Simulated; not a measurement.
`O[Si](O)(F)Cl` + `C[NH][SnH2][O]C` → `CN[Si](O)(F)Cl` + `C[O][SnH2][OH]`  (redistribution)

Calculated with an electronic-structure code (gas phase, PBE0-D4/def2-TZVP geometries, no zero-point term in ΔE). CBS: MP2 limit from def2 TZ/QZ plus the TZ coupled-cluster correction, frozen cores. This one scheme is used for every species. DFT in def2-TZVPP. Elements past krypton have def2 core potentials. For Sn outer-core shells are correlated without core-valence functions, which leaves a few kJ/mol of doubt a bond. Each species was taken in one conformer, which may not be the lowest.

`O[Si](O)(F)Cl`:

Z-matrix (Å, degrees):
```
Si
O 1 1.612
F 1 1.584 2 111.4
O 1 1.620 2 108.8 3 120.5
Cl 1 2.024 2 108.3 3 -116.3
H 2 0.959 1 117.9 3 -89.5
H 4 0.958 1 119.1 2 -173.6
```

`C[NH][SnH2][O]C`:

```xyz
14

C     0.308   -0.192   -2.108
N    -0.620   -0.548   -1.053
Sn    0.044   -1.238    0.717
O     0.769    0.355    1.609
C    -0.049    1.486    1.767
H     1.135    0.388   -1.691
H     0.742   -1.047   -2.645
H    -0.183    0.450   -2.848
H    -1.449   -1.003   -1.404
H     1.413   -2.251    0.637
H    -1.314   -1.837    1.561
H    -0.522    1.799    0.827
H     0.572    2.313    2.124
H    -0.846    1.323    2.507
```

`CN[Si](O)(F)Cl`:

Z-matrix (Å, degrees):
```
C
N 1 1.451
H 1 1.095 2 112.9
H 1 1.093 2 110.8 3 121.9
H 1 1.092 2 109.6 3 -119.8
Si 2 1.687 1 124.0 3 90.8
H 2 1.008 1 114.0 3 -63.4
F 6 1.587 2 105.6 1 -179.5
O 6 1.623 2 112.4 1 57.8
Cl 6 2.037 2 115.4 1 -61.4
H 9 0.959 6 116.3 2 49.2
```

`C[O][SnH2][OH]`:

```xyz
10

C    -0.756    0.751    1.356
O    -0.397    0.677    0.001
Sn    0.649   -0.830   -0.696
O     0.802   -0.338   -2.579
H    -1.333    1.668    1.509
H     0.117    0.794    2.022
H    -1.384   -0.093    1.673
H     2.198   -0.846    0.020
H    -0.245   -2.276   -0.550
H     0.349    0.492   -2.755
```

| species | ωB97M-V energy (Eh) |
| --- | --- |
| `O[Si](O)(F)Cl` | -1001.46658 |
| `C[NH][SnH2][O]C` | -425.82189 |
| `CN[Si](O)(F)Cl` | -1020.85933 |
| `C[O][SnH2][OH]` | -406.42375 |

(1) Work out ΔE.

Largest T1 diagnostic among the species: 0.014.

Results:

(1) ΔE = (-1020.85933) + (-406.42375) − (-1001.46658) − (-425.82189) = 0.00539 Eh = +0.15 eV. CCSD(T)/CBS gives +0.18 eV.

In def2-TZVPP, CCSD(T) changes the Hartree–Fock value by +0.04 eV (the triples alone add +0.00 eV) and MP2 changes it by +0.05 eV.

Wall times of runs on species here (7 to 14 atoms): PBE0-D4/def2-TZVPP single point (4 runs), 2.9 to 3.5 s each on 2 to 4 threads, plus one NVIDIA H100 GPU for one of the runs; CCSD(T)/def2-TZVPP single point (4 runs), 4.9 s to 4.9 min each on 2 to 4 threads, plus one NVIDIA H100 GPU for 3 of the runs; wB97M-V/def2-TZVPP single point (4 runs), 6.5 to 13 s each on 2 to 4 threads, plus one NVIDIA H100 GPU for one of the runs; PBE0-D4/def2-TZVP relaxation (4 runs), 26 to 47 s each on 2 to 4 threads, plus one NVIDIA H100 GPU for 3 of the runs. They ran on AMD EPYC 7R13 or Arm Neoverse V2. The hosts and some GPUs were shared with other jobs. The program was a development build.
